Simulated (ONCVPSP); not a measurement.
## Ca ONCV: all-electron and pseudo phase curves

- Element: Ca (Z = 20)
- Generator: ONCVPSP 4.0.1
- Type: optimised norm-conserving Vanderbilt (ONCV)
- Functional: LDA (Perdew-Zunger)
- Relativity: scalar-relativistic
- Frozen core: [Ne]
- Valence charge: 10
- Reference configuration: 3s2 3p6 4s1 (charge +1)
- Partial waves: 3s+4s: rc 2.20 bohr, ncon 3, nbas 7, qcut 6.5 1/bohr, 2 projectors; 3p: rc 1.55 bohr, ncon 4, nbas 8, qcut 9.8 1/bohr, 2 projectors, debl 0.5 Ha; d scattering state at 0.33 Ha: rc 2.35 bohr, ncon 4, nbas 7, qcut 3.4 1/bohr, 2 projectors, debl 3.4 Ha
- Local potential: polynomial inside 1.05 bohr (lpopt 5, dvloc0 0 Ha)
- Core correction: Teter function, fcfact 4.75, rcfact 1.15

In the p channel the program set the typed energies aside and used -1.283, 0.250 Ha. In the d channel the program set the typed energies aside and used -0.316, 3.084 Ha.

The phase is arctan(r·R′/R) of the radial function R(r), unwrapped; energies in Ha, scanned from -3 to 5 Ha. A pole is an energy at which the radial function vanishes at the test radius. The pseudo phase is shifted by a multiple of π to meet the all-electron one at the reference energy, and phase errors are pseudo minus all-electron; the curves can meet again beyond the range given. Levels narrower than the energy grid can be missing from the lists of poles.

```json
{"channel": "s", "radius (bohr)": "2.24", "reference energy (Ha)": "-0.34", "poles, all-electron": "-1.86, 2.49", "poles, pseudo": "-1.86, 2.38", "unbroken range about the reference energy with phases within 0.05 rad": "below 3.2", "phase error 1 Ha above the reference energy (rad)": "-0.002"}
{"channel": "p", "radius (bohr)": "1.57", "reference energy (Ha)": "-1.28", "poles, all-electron": "-0.14", "poles, pseudo": "-0.14", "unbroken range about the reference energy with phases within 0.05 rad": "the whole range", "phase error 1 Ha above the reference energy (rad)": "-0.000"}
{"channel": "d", "radius (bohr)": "2.39", "reference energy (Ha)": "-0.32", "poles, all-electron": "-0.01, 2.87", "poles, pseudo": "-1.94, 0.24, 2.89", "unbroken range about the reference energy with phases within 0.05 rad": "-0.4 to -0.1", "phase error 1 Ha above the reference energy (rad)": "+0.582"}
```

Note: ghosts flagged at negative energy: d at -58.7 eV; no localised positive-energy state flagged. A true bound ghost makes a file unfit for plane-wave use.

Phases in the p channel:

| E (Ha) | all-electron | pseudo |
| --- | --- | --- |
| -2.98 | 0.914 | 0.914 |
| -2.76 | 0.800 | 0.800 |
| -2.54 | 0.632 | 0.632 |
| -2.32 | 0.378 | 0.378 |
| -2.10 | 0.009 | 0.009 |
| -1.88 | -0.422 | -0.422 |
| -1.66 | -0.789 | -0.789 |
| -1.44 | -1.043 | -1.043 |
| -1.22 | -1.211 | -1.211 |
| -1.00 | -1.328 | -1.328 |
| -0.78 | -1.412 | -1.412 |
| -0.56 | -1.477 | -1.477 |
| -0.34 | -1.530 | -1.530 |
| -0.12 | -1.575 | -1.575 |
| 0.10 | -1.615 | -1.615 |
| 0.32 | -1.651 | -1.651 |
| 0.54 | -1.686 | -1.686 |
| 0.76 | -1.722 | -1.722 |
| 0.98 | -1.758 | -1.758 |
| 1.20 | -1.797 | -1.797 |
| 1.42 | -1.841 | -1.841 |
| 1.64 | -1.891 | -1.891 |
| 1.86 | -1.952 | -1.952 |
| 2.08 | -2.028 | -2.029 |
| 2.30 | -2.128 | -2.130 |
| 2.52 | -2.265 | -2.267 |
| 2.74 | -2.457 | -2.461 |
| 2.96 | -2.728 | -2.735 |
| 3.18 | -3.076 | -3.087 |
| 3.40 | -3.441 | -3.453 |
| 3.62 | -3.744 | -3.756 |
| 3.84 | -3.964 | -3.974 |
| 4.06 | -4.118 | -4.126 |
| 4.28 | -4.227 | -4.235 |
| 4.50 | -4.308 | -4.315 |
| 4.72 | -4.370 | -4.376 |
| 4.94 | -4.419 | -4.425 |

Cost: the ONCVPSP run behind this took 3 s of wall time on one thread (processor not recorded).
